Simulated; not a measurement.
The numbers below are computed, except where a source is named.
All-electron atom: Be2+ in [He] (the NIST ground configuration).

Code: a radial shooting solver on a logarithmic mesh with Libxc functionals. Model: scalar-relativistic Kohn-Sham, BP86, spin-polarised, spherical densities, finite nucleus; Fermi nuclear charge, rms radius 2.519 fm.

Energy parts (hartree):
| part | energy |
|---|---|
| total | -13.65163 |
| kinetic | 13.62140 |
| electron-nucleus | -29.50443 |
| Hartree | 4.53995 |
| exchange-correlation | -2.30856 |

Orbitals (lengths in bohr, moments of r in powers of bohr; <r^-3> diverges for s and p1/2; r(max) is where P^2 peaks):
orbital  occ.  eigenvalue (hartree)   <r^2>  <r^-3>   <r^4>  r(max)
1s          2              -4.86948  0.2354       -  0.1473  0.2652

The highest occupied level is 1s at -132.51 eV. Summed over all electrons, <r^2> = 0.4709 bohr^2, which gives a Langevin (diamagnetic) susceptibility term of -0.373 x 10^-6 cm^3/mol. The electron density at the nucleus is 35.08 e/bohr^3 (large components only). For comparison, the ionisation energy in NIST's Atomic Spectra Database is 153.90 eV (theoretical). In exact Kohn-Sham theory the highest level is minus the ionisation energy, but local and semilocal functionals leave it too shallow, through self-interaction and a potential that decays too fast; potentials with the right tail come closer. The density falls to 0.001 e/bohr^3 at r = 1.47 bohr.

Run on one thread of a shared host, so times are rough (Arm Neoverse N1): 0.07 s of CPU time, 0.07 s wall, 17 iterations on 2189 mesh points.
